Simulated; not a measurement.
The gradient vanishes at this geometry of C2H4OSi, reached from a start meant as C2H4OSi (point group Cs).

```xyz
8

O     -0.6368     1.6641     0.4262
C      0.8874    -0.6208    -0.0271
C      1.9701    -1.1496     0.0160
Si    -0.7727     0.1193    -0.1171
H      2.9303    -1.6111     0.0568
H     -1.4304     2.2003     0.4445
H     -1.2455     0.0744    -1.5247
H     -1.7022    -0.6766     0.7252
```
Charge 0, spin multiplicity 1.

Q: Minimum or saddle, according to PBE0/def2-TZVP, restricted?

A: Minimum. Harmonic wavenumbers (cm⁻¹): 100, 152, 226, 364, 637, 664, 725, 731, 744, 790, 875, 961 (the lowest ones). The intended structure (SMILES OC1=C[SiH2]1) lies 32.7 kcal/mol higher at this level.
